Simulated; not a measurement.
Computed with an electronic-structure code on PBE0-D4/def2-TZVP structures; ΔE is electronic, products minus reactants. CCSD(T)/CBS adds triple-zeta CCSD(T) − MP2 to the extrapolated MP2 energy (def2 sets, frozen cores). This one scheme is used for every species. Functionals use def2-TZVPP. B3LYP here is the variant with VWN-RPA as its local correlation; programs differ in this. For Br outer-core shells are correlated without core-valence functions, which leaves a few kJ/mol of doubt a bond. Scalar relativity is left out up to krypton. Each species was taken in one conformer, which may not be the lowest.

Consider the ligand exchange at the Si–Br bond: `N[Si]Br` + CH₃OH → `CO[Si]N` + HBr.

**Question.** Is it downhill or uphill in electronic energy at CCSD(T)/CBS, and by how much? (An estimate is asked.)

**Answer.** The program gave: Nearly level: ΔE = +0.03 eV.

**Question.** What do these levels give: revPBE-D4, BLYP-D4, r2SCAN-D4, PBE0-D4, ωB97X-V, PBE-QIDH, BLYP, B3LYP, MP2/def2-SVP, CCSD(T)/def2-SVP, HF/def2-QZVPP, MP2/def2-QZVPP? (Estimate.)

**Answer.** The program gave: revPBE-D4 0.11, BLYP-D4 0.02, r2SCAN-D4 0.04, PBE0-D4 0.10, ωB97X-V -0.01, PBE-QIDH 0.06, BLYP 0.04, B3LYP 0.03, MP2/def2-SVP 0.00, CCSD(T)/def2-SVP -0.01, HF/def2-QZVPP -0.01, MP2/def2-QZVPP 0.02 eV.

**Question.** What do rigid-rotor, harmonic-oscillator terms from PBE0-D4/def2-TZVP frequencies (298.15 K, 1 bar) make of the CCSD(T)/CBS value? (Best estimate.)

**Answer.** Computed: ΔZPE = -0.11 eV, ΔH = -0.06 eV, ΔS = -19 J/(mol·K), ΔG = -0.01 eV.

Largest T1 diagnostic among the species: 0.013.

Leaving LDA and LC-ωPBE aside and taking each functional with its dispersion term where it has one, the values, not all of them listed here, spread over 0.17 eV, from CAM-B3LYP-D4 to HSE06-D4. LDA lies −0.12 eV from PBE without D4. At CCSD(T), def2-SVP lies −0.04 eV from the extrapolated value and def2-TZVPP −0.06 eV.

Wall times of runs on species here (2 to 9 atoms): CCSD(T)/def2-SVP single point (4 runs), 0.45 to 1.2 s each on 2 to 4 threads; PBE0-D4/def2-TZVPP single point (4 runs), 0.5 to 1.3 s each on 2 to 4 threads; wB97X-V/def2-TZVPP single point (4 runs), 1.1 to 4 s each on 2 to 4 threads; CCSD(T)/def2-QZVPP single point (2 runs), 6.5 to 87 s each on 2 threads. They ran on various AMD EPYC and Arm Neoverse processors (where recorded). Some hosts were shared, and the program was a development build.
